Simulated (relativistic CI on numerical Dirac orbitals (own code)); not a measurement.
A reference radial Dirac CI calculation of U³⁺ gave the lowest total energy -27987.04486 Ha in 38 SCF steps, from this input:

```
atom U  Z=92  charge=3  electrons=89
nucleus A=238  rms_radius_fm=5.8571
hamiltonian dirac-coulomb  breit=on  qed=on  c_scale=1
orbitals kli  potential=per-configuration
slater_scale 1
correlation none
mixing on
grid step=0.0125 r_max=64.9
scf mixing=0.4 start=green max_iterations=150 tolerance=2e-08 node_fill=0.05
configurations
  [Rn] 5f3
  [Rn] 5f2 6d
  [Rn] 5f 6d2
end
```

One setting was then changed, and the output read:

```
SCF 1: [Rn] 5f3
 iter      energy (Ha)   residual   last orbital (Ha)
    1    -27992.510650   3.36e+00     -3.01876
    2    -28045.357501   1.16e+00     -2.01371
    3    -28050.491838   3.45e-01     -1.77480
    4    -28050.889395   1.02e-01     -1.82802
    5    -28050.919885   1.93e-02     -1.79805
    6    -28050.920179   2.27e-03     -1.78932
    7    -28050.920393   2.85e-04     -1.79031
    8    -28050.920475   1.07e-04     -1.79058
    9    -28050.920454   3.53e-06     -1.79056
   10    -28050.920454   1.79e-06     -1.79056
   11    -28050.920453   5.95e-08     -1.79056
   12    -28050.920453   2.52e-09     -1.79056
SCF 2: [Rn] 5f2 6d
 iter      energy (Ha)   residual   last orbital (Ha)
    1    -27995.056475   3.27e+00     -1.72224
    2    -28045.184136   1.16e+00     -1.12106
    3    -28050.442850   3.34e-01     -0.97969
    4    -28050.791118   1.46e-01     -1.02380
    5    -28050.828543   3.81e-02     -1.00315
    6    -28050.827679   3.78e-03     -0.99038
    7    -28050.828231   1.50e-03     -0.99127
    8    -28050.828580   2.38e-04     -0.99176
    9    -28050.828542   2.83e-05     -0.99166
   10    -28050.828547   2.50e-06     -0.99167
   11    -28050.828547   1.20e-07     -0.99167
   12    -28050.828546   5.03e-08     -0.99167
   13    -28050.828546   5.40e-10     -0.99167
SCF 3: [Rn] 5f 6d2
 iter      energy (Ha)   residual   last orbital (Ha)
    1    -27997.352528   3.17e+00     -1.72224
    2    -28044.935515   1.17e+00     -1.14805
    3    -28050.288075   3.29e-01     -1.01625
    4    -28050.617037   1.21e-01     -1.06804
    5    -28050.639693   3.76e-02     -1.05066
    6    -28050.638933   4.37e-03     -1.03773
    7    -28050.639762   4.74e-04     -1.03943
    8    -28050.639856   2.07e-04     -1.03951
    9    -28050.639828   2.75e-05     -1.03943
   10    -28050.639832   9.99e-07     -1.03945
   11    -28050.639832   1.55e-07     -1.03945
   12    -28050.639832   2.86e-08     -1.03945
   13    -28050.639832   5.78e-10     -1.03945
orbital energies (Ha): 5p3/2 -8.0876  5d3/2 -4.7992  5d5/2 -4.5086  6s -2.7735  6p1/2 -2.1227  6p3/2 -1.7906  5f5/2 -1.1544  5f7/2 -1.1234
configuration averages (Ha): Dirac-Coulomb, Breit, QED
  5f3                         -28050.920453   37.564284   26.432281
  5f2 6d                      -28050.828546   37.567888   26.432970
  5f 6d2                      -28050.639832   37.571963   26.433744
levels: no., configuration, term, J, E (cm-1), weight
   1 5f3                    4I*  9/2              0.0  0.88
   2 5f3                    4I*  11/2          4061.7  0.96
   3 5f3                    4I*  13/2          7917.6  0.97
   4 5f3                    4F*  3/2          10178.2  0.73
   5 5f3                    2H*  9/2          11404.1  0.47
   6 5f3                    4I*  15/2         11544.4  0.92
   7 5f3                    4F*  5/2          12809.4  0.87
   8 5f3                    4S*  3/2          13924.1  0.72
   9 5f3                    4F*  7/2          14121.4  0.58
  10 5f3                    4G*  5/2          15823.8  0.89
  11 5f3                    4F*  9/2          17056.0  0.63
  12 5f3                    4G*  7/2          17202.7  0.49
  13 5f3                    2H*  11/2         17666.8  0.81
  14 5f3                    2K*  13/2         19617.0  0.94
lowest total energy -27987.045024 Ha
end: converged
```

Which setting was changed?
A. QED terms
B. start potential
C. Breit term
D. grid step

D. The grid step 0.008.
